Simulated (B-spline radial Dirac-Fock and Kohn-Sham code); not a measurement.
# Form factor and incoherent scattering function of No³⁹⁺

System: No³⁹⁺ in the configuration [Kr] 4d10 4f14 5s2 5p1.

These are calculated numbers from a radial finite-basis atomic code; the model is Dirac-Fock densities. f₀ is the Fourier transform of the spherical electron density, S the Waller-Hartree incoherent function, and s = sin θ/λ.

| s (Å⁻¹) | f₀ | S |
| --- | --- | --- |
| 0 | 63.000 | 0.000 |
| 0.09 | 62.744 | 0.217 |
| 0.11 | 62.619 | 0.323 |
| 0.13 | 62.469 | 0.449 |
| 0.16 | 62.198 | 0.674 |
| 0.19 | 61.874 | 0.942 |
| 0.24 | 61.220 | 1.475 |
| 0.28 | 60.598 | 1.971 |
| 0.34 | 59.513 | 2.816 |
| 0.42 | 57.810 | 4.090 |
| 0.5 | 55.859 | 5.480 |
| 0.61 | 52.866 | 7.490 |
| 0.73 | 49.338 | 9.714 |
| 0.88 | 44.783 | 12.440 |
| 1.07 | 39.157 | 15.737 |
| 1.29 | 33.271 | 19.302 |
| 1.56 | 27.316 | 23.262 |
| 1.88 | 22.093 | 27.378 |
| 2.28 | 17.838 | 31.894 |
| 2.75 | 14.897 | 36.605 |
| 3.32 | 12.652 | 41.372 |
| 4.02 | 10.420 | 45.683 |
| 4.85 | 8.147 | 49.204 |

f₀ starts at the number of electrons, 63, and has fallen to half at s ≈ 1.37 Å⁻¹. The sum of ⟨r²⟩ over the electrons is 4.297 bohr².
